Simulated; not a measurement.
Reactions of CH₆BClSn (`[BH2][SnH2][CH2]Cl`).

Calculated with an electronic-structure code (gas phase, PBE0-D4/def2-TZVP geometries, no zero-point term in ΔE). CCSD(T)/CBS adds triple-zeta CCSD(T) − MP2 to the extrapolated MP2 energy (def2 sets, frozen cores). This one scheme is used for every species. Functionals use def2-TZVPP. B3LYP here is the variant with VWN-RPA as its local correlation; programs differ in this. def2 core potentials past Kr. For As, I, Sn outer-core shells are correlated without core-valence functions, which leaves a few kJ/mol of doubt a bond. Scalar relativity is left out up to krypton. Each species was taken in one conformer, which may not be the lowest. Close contacts that the SMILES don't draw, and that count in the energies: Cl···B 2.10 Å in `[BH2][SnH2][CH2]Cl`; O···B 1.81 Å in `BC(O)(F)Cl`; S···B 2.10 Å in `BC([SiH3])=S`.

```tsv
reaction	B3LYP-D4 (kJ/mol)	B2PLYP (kJ/mol)	CCSD(T)/CBS(def2) (kJ/mol)
`[BH2][SnH2][CH2]Cl` + CH₄ → `[BH2][SnH2][CH3]` + `CCl`	10	6	13
`[BH2][SnH2][CH2]Cl` + `OC[SiH](F)F` → `BOC[SiH](F)F` + `Cl[CH2][SnH3]`	-160	-162	-146
`[BH2][SnH2][CH2]Cl` + `OC(F)Cl` → `BC(O)(F)Cl` + `Cl[CH2][SnH3]`	26	24	33
`[BH2][SnH2][CH2]Cl` + `OC[AsH2]` → `B[AsH]CO` + `Cl[CH2][SnH3]`	-28	-31	-24
`[BH2][SnH2][CH2]Cl` + `N=C(O)[SiH3]` → `B/N=C(/O)[SiH3]` + `Cl[CH2][SnH3]`	-127	-123	-103
`[BH2][SnH2][CH2]Cl` + `CC([SiH3])=S` → `BC([SiH3])=S` + `[CH3][SnH2][CH2]Cl`	-56	-60	-54
`[BH2][SnH2][CH2]Cl` + `N=C(O)Cl` → `BOC(=N)Cl` + `Cl[CH2][SnH3]`	-109	-110	-97
`[BH2][SnH2][CH2]Cl` + ethanol → `BOCC` + `Cl[CH2][SnH3]`	-162	-164	-147
`[BH2][SnH2][CH2]Cl` + fluoromethane → `[BH2][SnH2][CH2]F` + `CCl`	17	16	26
`[BH2][SnH2][CH2]Cl` + `OI` → `[BH2][SnH2][OH]` + `ClCI`	-118	-125	-119
```

Largest T1 diagnostic: 0.020, for `BC([SiH3])=S`.

Wall times of runs on species here (3 to 11 atoms): PBE0-D4/def2-TZVPP single point (25 runs), 0.25 to 7 s each; B3LYP-D4/def2-TZVPP single point (25 runs), 0.4 to 10 s each; PBE0-D4/def2-TZVP relaxation (25 runs), 0.85 to 76 s each; CCSD(T)/def2-TZVPP single point (25 runs), 0.55 s to 3.4 min each; PBE0-D4/def2-TZVP vibrational analysis (21 runs), 1.7 s to 3.9 min each. They ran on 2 to 4 threads of various Arm Neoverse and Intel Xeon processors (where recorded). Some hosts were shared with other jobs. The program was a development build.
